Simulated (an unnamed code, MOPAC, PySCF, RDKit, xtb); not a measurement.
Dimer: CH2O (SMILES C=O) (first 4 atoms) with GeH4 (SMILES [GeH4]); geometry from B3LYP-D3(BJ)/def2-TZVP.
(charge 0, multiplicity 1):
```csv
atom,x (Å),y (Å),z (Å)
C,0.3917,-0.2763,-0.1906
O,0.8273,0.5195,0.5945
H,-0.2521,-1.1179,0.1281
H,0.6116,-0.2092,-1.2728
Ge,-0.1477,-0.2065,3.6193
H,-0.7140,-1.1814,2.5733
H,-0.6343,1.2172,3.3264
H,1.3840,-0.2666,3.6158
H,-0.6654,-0.6411,5.0037
```

```json
[
 {"level": "UFF", "interaction energy (kcal/mol)": "-0.28", "minus MP2/CBS(aug-cc-pVTZ, aug-cc-pVQZ) + ΔCCSD(T)/aug-cc-pVDZ": "1.69", "cost": "-"},
 {"level": "PM6", "interaction energy (kcal/mol)": "0.49", "minus MP2/CBS(aug-cc-pVTZ, aug-cc-pVQZ) + ΔCCSD(T)/aug-cc-pVDZ": "2.47", "cost": "-"},
 {"level": "GFN1-xTB", "interaction energy (kcal/mol)": "-8.17", "minus MP2/CBS(aug-cc-pVTZ, aug-cc-pVQZ) + ΔCCSD(T)/aug-cc-pVDZ": "-6.19", "cost": "-"},
 {"level": "HF/aug-cc-pVDZ", "interaction energy (kcal/mol)": "-0.03", "minus MP2/CBS(aug-cc-pVTZ, aug-cc-pVQZ) + ΔCCSD(T)/aug-cc-pVDZ": "1.95", "cost": "-"},
 {"level": "PBE/def2-TZVPPD", "interaction energy (kcal/mol)": "-0.89", "minus MP2/CBS(aug-cc-pVTZ, aug-cc-pVQZ) + ΔCCSD(T)/aug-cc-pVDZ": "1.08", "cost": "×1"},
 {"level": "PBE-D4/def2-TZVPPD", "interaction energy (kcal/mol)": "-1.90", "minus MP2/CBS(aug-cc-pVTZ, aug-cc-pVQZ) + ΔCCSD(T)/aug-cc-pVDZ": "0.07", "cost": "×1"},
 {"level": "BP86/6-31G* (no counterpoise)", "interaction energy (kcal/mol)": "-0.94", "minus MP2/CBS(aug-cc-pVTZ, aug-cc-pVQZ) + ΔCCSD(T)/aug-cc-pVDZ": "1.03", "cost": "-"},
 {"level": "revPBE-D3(BJ)/def2-TZVPPD", "interaction energy (kcal/mol)": "-1.52", "minus MP2/CBS(aug-cc-pVTZ, aug-cc-pVQZ) + ΔCCSD(T)/aug-cc-pVDZ": "0.45", "cost": "×1"},
 {"level": "revPBE-D4/def2-TZVPPD", "interaction energy (kcal/mol)": "-1.59", "minus MP2/CBS(aug-cc-pVTZ, aug-cc-pVQZ) + ΔCCSD(T)/aug-cc-pVDZ": "0.38", "cost": "×1"},
 {"level": "r2SCAN/def2-TZVPPD", "interaction energy (kcal/mol)": "-1.40", "minus MP2/CBS(aug-cc-pVTZ, aug-cc-pVQZ) + ΔCCSD(T)/aug-cc-pVDZ": "0.57", "cost": "×1"},
 {"level": "CAM-B3LYP-D4/def2-TZVPPD", "interaction energy (kcal/mol)": "-1.89", "minus MP2/CBS(aug-cc-pVTZ, aug-cc-pVQZ) + ΔCCSD(T)/aug-cc-pVDZ": "0.08", "cost": "×2"},
 {"level": "wB97M-V/def2-TZVPPD", "interaction energy (kcal/mol)": "-1.93", "minus MP2/CBS(aug-cc-pVTZ, aug-cc-pVQZ) + ΔCCSD(T)/aug-cc-pVDZ": "0.04", "cost": "×3"},
 {"level": "B2PLYP/def2-TZVPPD", "interaction energy (kcal/mol)": "-0.90", "minus MP2/CBS(aug-cc-pVTZ, aug-cc-pVQZ) + ΔCCSD(T)/aug-cc-pVDZ": "1.07", "cost": "×3"},
 {"level": "MP2/6-31G*", "interaction energy (kcal/mol)": "-0.32", "minus MP2/CBS(aug-cc-pVTZ, aug-cc-pVQZ) + ΔCCSD(T)/aug-cc-pVDZ": "1.65", "cost": "-"},
 {"level": "MP2/6-31G* (no counterpoise)", "interaction energy (kcal/mol)": "-2.31", "minus MP2/CBS(aug-cc-pVTZ, aug-cc-pVQZ) + ΔCCSD(T)/aug-cc-pVDZ": "-0.34", "cost": "-"},
 {"level": "MP2/aug-cc-pVTZ", "interaction energy (kcal/mol)": "-1.83", "minus MP2/CBS(aug-cc-pVTZ, aug-cc-pVQZ) + ΔCCSD(T)/aug-cc-pVDZ": "0.14", "cost": "×1"},
 {"level": "MP2/CBS(aug-cc-pVTZ, aug-cc-pVQZ)", "interaction energy (kcal/mol)": "-1.98", "minus MP2/CBS(aug-cc-pVTZ, aug-cc-pVQZ) + ΔCCSD(T)/aug-cc-pVDZ": "-0.01", "cost": "×5"},
 {"level": "SCS-MP2/aug-cc-pVQZ", "interaction energy (kcal/mol)": "-1.47", "minus MP2/CBS(aug-cc-pVTZ, aug-cc-pVQZ) + ΔCCSD(T)/aug-cc-pVDZ": "0.50", "cost": "-"},
 {"level": "CCSD(T)/aug-cc-pVDZ", "interaction energy (kcal/mol)": "-1.58", "minus MP2/CBS(aug-cc-pVTZ, aug-cc-pVQZ) + ΔCCSD(T)/aug-cc-pVDZ": "0.39", "cost": "×5"},
 {"level": "MP2/CBS(aug-cc-pVTZ, aug-cc-pVQZ) + ΔCCSD(T)/aug-cc-pVDZ", "interaction energy (kcal/mol)": "-1.97", "minus MP2/CBS(aug-cc-pVTZ, aug-cc-pVQZ) + ΔCCSD(T)/aug-cc-pVDZ": "0.00", "cost": "×10"}
]
```

 The comparison column counts from a level with limits of its own.

The rows run from -8.17 (GFN1-xTB) to 0.49 kcal/mol (PM6). The dispersion term adds -1.01 in PBE-D4. The 4 functionals in def2-TZVPPD without D3 or D4 span 1.04, from wB97M-V to PBE.

Monomers are frozen at their geometry in the pair; levels with a basis set take the counterpoise correction. Rows marked so take none. RDKit's UFF carries no charges.

Cores are frozen in the correlated methods. Filled d and f shells under p-block atoms count as core. CBS: X⁻³ extrapolation of the correlation energy, Hartree–Fock from the larger set. Rows in 6-31G* carry no dispersion term and start afresh at each structure (6-31G* with six Cartesian d functions); the Pople sets are all-electron and without relativity. MP2/6-31G* freezes PySCF's default core, which leaves 3d correlated. The state reached by PM6 isn't checked.

Run with the unnamed code; MOPAC for PM6 (differences of heats of formation); PySCF for 6-31G* rows, the dispersion terms; RDKit for the force fields; xtb for the GFN methods.

Costs are rough ratios of core time to PBE/def2-TZVPPD (about 13 s over the structures, on one shared machine); a dash marks a level with no comparable run of its own.
